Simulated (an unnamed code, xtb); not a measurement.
Two structures of C2H10BNSi2

We compare X, `BN([SiH3])[SiH2]C=C`, a singlet, with Y, a singlet given by its coordinates. Both are isolated molecules in the gas phase, relaxed with PBE-D3(BJ)/def2-SVP; the shapes shown needn't be the lowest conformers.

X (Å):

```csv
atom,x (Å),y (Å),z (Å)
C,1.5992,2.0760,-0.1619
C,2.6214,1.2500,-0.4599
B,-0.3753,-1.0225,-0.8696
N,-0.2908,0.2139,-1.5626
Si,-0.2450,0.2902,-3.3467
Si,-0.1847,1.7317,-0.6209
H,-0.4002,-2.0725,-1.4897
H,-0.4187,-1.0209,0.3505
H,0.0490,-1.0777,-3.8841
H,0.8290,1.2575,-3.7637
H,-1.5595,0.7859,-3.8834
H,-1.0554,1.6277,0.5978
H,-0.7110,2.8408,-1.4964
H,1.8210,3.0139,0.3825
H,3.6635,1.4788,-0.1777
H,2.4589,0.3020,-1.0022
```

Y (Å):

```xyz
16

C    -1.9448   -0.1694    1.3213
C    -2.9264    0.7505    1.2396
B     1.0836    0.5111    0.4550
N    -1.0647    0.5677   -1.4819
Si   -0.7509   -0.4373   -0.0888
Si    0.5183    1.3371   -1.3519
H     0.8419   -0.6472    0.8870
H     0.8978    1.2944    1.3690
H    -0.6202   -1.9034   -0.4103
H    -1.8485   -0.7827    2.2366
H    -3.6503    0.9173    2.0558
H    -3.0349    1.3829    0.3408
H    -1.7355    0.4895   -2.2484
H     1.4461    0.9875   -2.4873
H     0.4961    2.8383   -1.2225
H     2.2452    0.2890    0.1317
```

Close contacts (Å): C1–C2 1.35, C1–Si5 1.87, B3–Si5 2.14, B3–Si6 2.07, N4–Si5 1.75, N4–Si6 1.76, Si5–Si6 2.52, C1–H10 1.11, C2–H11 1.10, C2–H12 1.10, B3–H7 1.26, B3–H8 1.22, B3–H16 1.23, N4–H13 1.02, Si5–H7 1.88, Si5–H9 1.51, Si6–H14 1.51, Si6–H15 1.51.

Problem. Estimate E(Y) − E(X) at the level CCSD(T)/def2-SVP + ΔMP2/def2-TZVPP.

Solution. Calculated at CCSD(T)/def2-SVP + ΔMP2/def2-TZVPP: E(Y) − E(X) = +1.361 eV, so structure X lies lower.

Level by level:

| level | geometry | E(Y) − E(X) (eV) | departure from the last row (eV) | job, with rough time for the two |
| --- | --- | --- | --- | --- |
| PBE-D3(BJ)/def2-SVP | PBE-D3(BJ)/def2-SVP | +0.939 | −0.422 | optimisation, 2.5 min |
| HF/def2-SVP | PBE-D3(BJ)/def2-SVP | +2.380 | +1.019 | part of the CCSD(T) run |
| MP2/def2-SVP | PBE-D3(BJ)/def2-SVP | +1.548 | +0.188 | part of the CCSD(T) run |
| CCSD(T)/def2-SVP | PBE-D3(BJ)/def2-SVP | +1.638 | +0.277 | single point |
| CCSD(T)/def2-SVP + ΔMP2/def2-TZVPP | PBE-D3(BJ)/def2-SVP | +1.361 |  | single point, 1.9 min |

The levels shown agree on the order. The largest departure from CCSD(T)/def2-SVP + ΔMP2/def2-TZVPP is that of HF/def2-SVP, 1.019 eV. Levels run at GFN2-xTB geometries aren't shown. The last row adds to CCSD(T) the change of the MP2 difference between the two basis sets, here −0.277 eV, a large step that makes the value less sure.

With thermal terms from frequencies at re-optimised GFN2-xTB minima (ideal gas, soft modes damped towards free rotors, one conformer each, 298.15 K, 1 atm): on the last row, ΔE + ΔZPE = +1.386, ΔH = +1.381, ΔG = +1.394 eV.

The correlated steps freeze 14 core orbitals. Run with the unnamed code, xtb 6.7.1; the last row on 2 threads of Arm Neoverse V2 on a shared host.

Wall times with 16 atoms in the input: unnamed code (10 runs), 0.28 s to 1.8 min each. They ran on 2 threads of Arm Neoverse V2. The times give a sense of scale. The machines were shared, so the times are rough. The unnamed code was a development build.
